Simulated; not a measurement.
# Molecular dynamics of ClH₆N₂O₂Ta

Input:

```yaml
crystal:
  periodic: [false, false, false]
  atoms:
    - { symbol: Ta, position_ang: [-0.065279, -0.13143, -0.062779] }
    - { symbol: O, position_ang: [1.68087, -0.924936, 0.016333] }
    - { symbol: H, position_ang: [2.480932, -0.829, 0.559289] }
    - { symbol: Cl, position_ang: [0.720468, 1.197065, 1.820674] }
    - { symbol: "N", position_ang: [0.157259, 0.434008, -1.957795] }
    - { symbol: H, position_ang: [-0.565886, 0.916232, -2.500109] }
    - { symbol: H, position_ang: [0.920747, 0.119127, -2.564029] }
    - { symbol: O, position_ang: [-1.68812, 0.870594, 0.154656] }
    - { symbol: H, position_ang: [-2.019804, 1.567746, 0.744568] }
    - { symbol: "N", position_ang: [-0.988031, -1.88131, 0.153207] }
    - { symbol: H, position_ang: [-2.005952, -1.99698, 0.147905] }
    - { symbol: H, position_ang: [-0.516004, -2.788515, 0.09178] }
basis:
  gaussian: { orbitals: def2-SVP }
hamiltonian:
  xc: pbe
md:
  timestep: 0.25
  n_steps: 250
  ensemble: nvt_nose_hoover
  temperature: 300.0
  initial_velocities: maxwell_boltzmann
  seed: 745177
  nose_hoover: { tau: 50.0, chain_length: 1 }
```

Command:

```bash
$ dft run input.yaml --threads 4 --pin off --max-ram 5120MiB --backend cpu --events-out ev --progress --plain --runs-dir out
```

It starts from a relaxed structure.

Output, in part (one step line in 5, the closing report, with atoms numbered from 0):

```
md step     0: t =     0.00 fs  T =   300.0 K  F+E_penalty+E_count = -21231.47705134 eV  E_kin = 0.387780 eV  conserved = -21231.08927135 eV  (34 SCF iters)
md step     5: t =     1.25 fs  T =   251.3 K  F+E_penalty+E_count = -21231.41356545 eV  E_kin = 0.324770 eV  conserved = -21231.08880272 eV  (32 SCF iters)
md step    10: t =     2.50 fs  T =   207.1 K  F+E_penalty+E_count = -21231.35611071 eV  E_kin = 0.267658 eV  conserved = -21231.08852128 eV  (32 SCF iters)
md step    15: t =     3.75 fs  T =   239.6 K  F+E_penalty+E_count = -21231.39844948 eV  E_kin = 0.309771 eV  conserved = -21231.08891229 eV  (33 SCF iters)
md step    20: t =     5.00 fs  T =   253.8 K  F+E_penalty+E_count = -21231.41668934 eV  E_kin = 0.328047 eV  conserved = -21231.08914917 eV  (34 SCF iters)
md step    25: t =     6.25 fs  T =   192.4 K  F+E_penalty+E_count = -21231.33663307 eV  E_kin = 0.248693 eV  conserved = -21231.08875550 eV  (33 SCF iters)
md step    30: t =     7.50 fs  T =   162.0 K  F+E_penalty+E_count = -21231.29674878 eV  E_kin = 0.209381 eV  conserved = -21231.08850714 eV  (32 SCF iters)
md step    35: t =     8.75 fs  T =   214.1 K  F+E_penalty+E_count = -21231.36429886 eV  E_kin = 0.276801 eV  conserved = -21231.08913110 eV  (34 SCF iters)
md step    40: t =    10.00 fs  T =   205.6 K  F+E_penalty+E_count = -21231.35256451 eV  E_kin = 0.265822 eV  conserved = -21231.08905914 eV  (34 SCF iters)
md step    45: t =    11.25 fs  T =   142.2 K  F+E_penalty+E_count = -21231.26947144 eV  E_kin = 0.183837 eV  conserved = -21231.08857919 eV  (35 SCF iters)
md step    50: t =    12.50 fs  T =   139.2 K  F+E_penalty+E_count = -21231.26511428 eV  E_kin = 0.179954 eV  conserved = -21231.08870794 eV  (35 SCF iters)
md step    55: t =    13.75 fs  T =   170.6 K  F+E_penalty+E_count = -21231.30514861 eV  E_kin = 0.220496 eV  conserved = -21231.08903496 eV  (35 SCF iters)
md step    60: t =    15.00 fs  T =   150.1 K  F+E_penalty+E_count = -21231.27759277 eV  E_kin = 0.193975 eV  conserved = -21231.08900360 eV  (35 SCF iters)
md step    65: t =    16.25 fs  T =    96.0 K  F+E_penalty+E_count = -21231.20641816 eV  E_kin = 0.124085 eV  conserved = -21231.08854719 eV  (35 SCF iters)
md step    70: t =    17.50 fs  T =   117.3 K  F+E_penalty+E_count = -21231.23338668 eV  E_kin = 0.151594 eV  conserved = -21231.08879681 eV  (34 SCF iters)
md step    75: t =    18.75 fs  T =   156.2 K  F+E_penalty+E_count = -21231.28275435 eV  E_kin = 0.201859 eV  conserved = -21231.08916601 eV  (35 SCF iters)
md step    80: t =    20.00 fs  T =   122.6 K  F+E_penalty+E_count = -21231.23756524 eV  E_kin = 0.158475 eV  conserved = -21231.08874883 eV  (35 SCF iters)
md step    85: t =    21.25 fs  T =   106.0 K  F+E_penalty+E_count = -21231.21485675 eV  E_kin = 0.137058 eV  conserved = -21231.08862037 eV  (34 SCF iters)
md step    90: t =    22.50 fs  T =   144.0 K  F+E_penalty+E_count = -21231.26278140 eV  E_kin = 0.186163 eV  conserved = -21231.08887939 eV  (33 SCF iters)
md step    95: t =    23.75 fs  T =   169.7 K  F+E_penalty+E_count = -21231.29415972 eV  E_kin = 0.219411 eV  conserved = -21231.08902465 eV  (33 SCF iters)
md step   100: t =    25.00 fs  T =   143.9 K  F+E_penalty+E_count = -21231.25845250 eV  E_kin = 0.186031 eV  conserved = -21231.08881957 eV  (33 SCF iters)
md step   105: t =    26.25 fs  T =   126.0 K  F+E_penalty+E_count = -21231.23323730 eV  E_kin = 0.162883 eV  conserved = -21231.08858593 eV  (33 SCF iters)
md step   110: t =    27.50 fs  T =   165.9 K  F+E_penalty+E_count = -21231.28305641 eV  E_kin = 0.214465 eV  conserved = -21231.08898789 eV  (34 SCF iters)
md step   115: t =    28.75 fs  T =   173.7 K  F+E_penalty+E_count = -21231.29038910 eV  E_kin = 0.224563 eV  conserved = -21231.08898363 eV  (34 SCF iters)
md step   120: t =    30.00 fs  T =   140.0 K  F+E_penalty+E_count = -21231.24387170 eV  E_kin = 0.180946 eV  conserved = -21231.08866121 eV  (35 SCF iters)
md step   125: t =    31.25 fs  T =   142.1 K  F+E_penalty+E_count = -21231.24424749 eV  E_kin = 0.183676 eV  conserved = -21231.08866639 eV  (35 SCF iters)
md step   130: t =    32.50 fs  T =   182.5 K  F+E_penalty+E_count = -21231.29381794 eV  E_kin = 0.235955 eV  conserved = -21231.08888716 eV  (34 SCF iters)
md step   135: t =    33.75 fs  T =   199.8 K  F+E_penalty+E_count = -21231.31255949 eV  E_kin = 0.258238 eV  conserved = -21231.08901358 eV  (34 SCF iters)
md step   140: t =    35.00 fs  T =   168.2 K  F+E_penalty+E_count = -21231.26779950 eV  E_kin = 0.217401 eV  conserved = -21231.08868145 eV  (33 SCF iters)
md step   145: t =    36.25 fs  T =   171.2 K  F+E_penalty+E_count = -21231.26841958 eV  E_kin = 0.221346 eV  conserved = -21231.08862627 eV  (32 SCF iters)
md step   150: t =    37.50 fs  T =   217.9 K  F+E_penalty+E_count = -21231.32518200 eV  E_kin = 0.281701 eV  conserved = -21231.08909296 eV  (33 SCF iters)
md step   155: t =    38.75 fs  T =   199.4 K  F+E_penalty+E_count = -21231.29645496 eV  E_kin = 0.257739 eV  conserved = -21231.08888200 eV  (35 SCF iters)
md step   160: t =    40.00 fs  T =   157.6 K  F+E_penalty+E_count = -21231.23831332 eV  E_kin = 0.203762 eV  conserved = -21231.08852077 eV  (34 SCF iters)
md step   165: t =    41.25 fs  T =   181.2 K  F+E_penalty+E_count = -21231.26530024 eV  E_kin = 0.234241 eV  conserved = -21231.08871992 eV  (34 SCF iters)
md step   170: t =    42.50 fs  T =   223.5 K  F+E_penalty+E_count = -21231.31547999 eV  E_kin = 0.288862 eV  conserved = -21231.08900683 eV  (34 SCF iters)
md step   175: t =    43.75 fs  T =   206.7 K  F+E_penalty+E_count = -21231.28844009 eV  E_kin = 0.267143 eV  conserved = -21231.08887940 eV  (35 SCF iters)
md step   180: t =    45.00 fs  T =   172.7 K  F+E_penalty+E_count = -21231.23967839 eV  E_kin = 0.223285 eV  conserved = -21231.08843141 eV  (34 SCF iters)
md step   185: t =    46.25 fs  T =   220.8 K  F+E_penalty+E_count = -21231.29756722 eV  E_kin = 0.285441 eV  conserved = -21231.08889110 eV  (33 SCF iters)
md step   190: t =    47.50 fs  T =   245.6 K  F+E_penalty+E_count = -21231.32377215 eV  E_kin = 0.317476 eV  conserved = -21231.08913095 eV  (32 SCF iters)
md step   195: t =    48.75 fs  T =   182.5 K  F+E_penalty+E_count = -21231.23610956 eV  E_kin = 0.235898 eV  conserved = -21231.08856273 eV  (34 SCF iters)
md step   200: t =    50.00 fs  T =   158.3 K  F+E_penalty+E_count = -21231.20049159 eV  E_kin = 0.204584 eV  conserved = -21231.08851756 eV  (34 SCF iters)
md step   205: t =    51.25 fs  T =   194.3 K  F+E_penalty+E_count = -21231.24268233 eV  E_kin = 0.251122 eV  conserved = -21231.08886151 eV  (34 SCF iters)
md step   210: t =    52.50 fs  T =   196.6 K  F+E_penalty+E_count = -21231.24036409 eV  E_kin = 0.254186 eV  conserved = -21231.08899818 eV  (33 SCF iters)
md step   215: t =    53.75 fs  T =   135.5 K  F+E_penalty+E_count = -21231.15612878 eV  E_kin = 0.175134 eV  conserved = -21231.08850953 eV  (33 SCF iters)
md step   220: t =    55.00 fs  T =   134.4 K  F+E_penalty+E_count = -21231.15103715 eV  E_kin = 0.173714 eV  conserved = -21231.08843839 eV  (32 SCF iters)
md step   225: t =    56.25 fs  T =   202.7 K  F+E_penalty+E_count = -21231.23503293 eV  E_kin = 0.262037 eV  conserved = -21231.08918431 eV  (33 SCF iters)
md step   230: t =    57.50 fs  T =   169.9 K  F+E_penalty+E_count = -21231.18634790 eV  E_kin = 0.219648 eV  conserved = -21231.08882865 eV  (34 SCF iters)
md step   235: t =    58.75 fs  T =   106.6 K  F+E_penalty+E_count = -21231.09987694 eV  E_kin = 0.137793 eV  conserved = -21231.08831508 eV  (35 SCF iters)
md step   240: t =    60.00 fs  T =   138.8 K  F+E_penalty+E_count = -21231.13811161 eV  E_kin = 0.179372 eV  conserved = -21231.08869527 eV  (35 SCF iters)
md step   245: t =    61.25 fs  T =   178.6 K  F+E_penalty+E_count = -21231.18456826 eV  E_kin = 0.230890 eV  conserved = -21231.08900522 eV  (33 SCF iters)
md step   250: t =    62.50 fs  T =   137.7 K  F+E_penalty+E_count = -21231.12582989 eV  E_kin = 0.177955 eV  conserved = -21231.08870455 eV  (33 SCF iters)
Total energy: -21231.12589735 eV, -780.2294857537 hartree
Atom 0 at    -0.082632    -0.158973    -0.030254 Å, force     1.285848     0.894209    -1.217190 eV/Å
Atom 1 at     1.646616    -0.996632    -0.050671 Å, force    -0.722304    -0.116390    -0.014865 eV/Å
Atom 2 at     2.386125    -1.217286     0.512383 Å, force     0.745495    -0.088782     0.356274 eV/Å
Atom 3 at     0.781415     1.344249     1.719841 Å, force    -0.311692    -0.499018    -0.169307 eV/Å
Atom 4 at     0.325905     0.671094    -1.839294 Å, force    -0.404104    -0.715474     0.128193 eV/Å
Atom 5 at    -0.314833     1.262950    -2.386156 Å, force    -0.084690    -0.069506     0.267508 eV/Å
Atom 6 at     0.827329     0.071660    -2.511908 Å, force     0.199206     0.170899     0.140848 eV/Å
Atom 7 at    -1.726826     0.774420     0.139119 Å, force    -0.170817    -0.297606    -0.065563 eV/Å
Atom 8 at    -2.044772     1.499719     0.672473 Å, force    -0.430328     0.685113     0.476706 eV/Å
Atom 9 at    -1.008730    -1.928711    -0.030687 Å, force     2.166920    -1.087535     0.042405 eV/Å
Atom 10 at    -1.996614    -1.960883     0.132177 Å, force    -1.041870    -0.480695     0.099073 eV/Å
Atom 11 at    -0.489424    -2.870976    -0.013178 Å, force    -1.231664     1.604787    -0.044083 eV/Å
Dipole moment:    -0.289443    -0.495152    -0.277257 e Å
```

The run went to its last step. The conserved energy stayed within 0.082 meV per atom of its start (net change 0.047 meV per atom), so the integration is sound. The mean temperature of the second half is 40 % below the set value. A run of 0.062 ps of so small a system gives no equilibrium averages.

The same pairs are bonded in the first frame and the last. Pairs count as bonded within 1.25 times the sum of covalent radii (0.12 Å more for H–H).

Last frame:

```xyz
12
Properties=species:S:1:pos:R:3
Ta -0.083 -0.159 -0.030
O 1.647 -0.997 -0.051
H 2.386 -1.217 0.512
Cl 0.781 1.344 1.720
N 0.326 0.671 -1.839
H -0.315 1.263 -2.386
H 0.827 0.072 -2.512
O -1.727 0.774 0.139
H -2.045 1.500 0.672
N -1.009 -1.929 -0.031
H -1.997 -1.961 0.132
H -0.489 -2.871 -0.013
```

The run took 8.4 min on 4 threads of Arm Neoverse V1 (shared host), peak memory 0.2 GiB.
